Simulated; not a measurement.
These are the eigenvalues of the occupied orbitals of an atom or ion with whole-number occupations (eV). All-electron calculation, scalar-relativistic Kohn-Sham, r2SCAN, spin-polarised, spherical densities, finite nucleus; meta-GGA in the generalised Kohn-Sham scheme; Fermi nuclear charge, rms radius of each element as measured or else 0.836 A^(1/3) + 0.57 fm. Program: a radial shooting solver on a logarithmic mesh with Libxc functionals.

| orbital | eigenvalue |
|---|---|
| 1s up | -202031.4 |
| 1s down | -202031.3 |
| 2s up | -41555.48 |
| 2s down | -41555.48 |
| 2p up | -30797.05 |
| 2p down | -30797.04 |
| 3s up | -11213.03 |
| 3s down | -11213.02 |
| 3p up | -8345.248 |
| 3p down | -8345.239 |
| 3d up | -6665.917 |
| 3d down | -6665.910 |
| 4s up | -3246.986 |
| 4s down | -3246.970 |
| 4p up | -2318.594 |
| 4p down | -2318.579 |
| 4d up | -1677.620 |
| 4d down | -1677.603 |
| 4f up | -1092.500 |
| 4f down | -1092.484 |
| 5s up | -863.3002 |
| 5s down | -863.2577 |
| 5p up | -555.2839 |
| 5p down | -555.2518 |
| 5d up | -319.7159 |
| 5d down | -319.6772 |
| 6s up | -169.1470 |
| 6s down | -169.0444 |
| 5f up | -104.5069 |
| 5f down | -104.4512 |
| 6p up | -83.8195 |
| 6p down | -83.7906 |
| 6d up | -21.7297 |
| 6d down | -21.4875 |
| 7p up | -5.5882 |
| 7p down | -3.9383 |

Which element is it, and in what charge state? The configuration may be excited. Open shells, if any, are filled with parallel spins first.

Answer. Z = 114, flerovium, charge 0: Fl in [Rn] 5f14 6d10 7p4. The list shows which subshells hold electrons but not how many an open one holds; the 1s level, -7424.5 hartree, gives Z - s = 121.9 by -(Z - s)^2/2, which with screening and relativity narrows Z to a few neighbours, and the depths of the outer levels then fix element, charge and occupations together.

The calculation behind this took 0.32 s of wall time on one thread (processor not recorded).
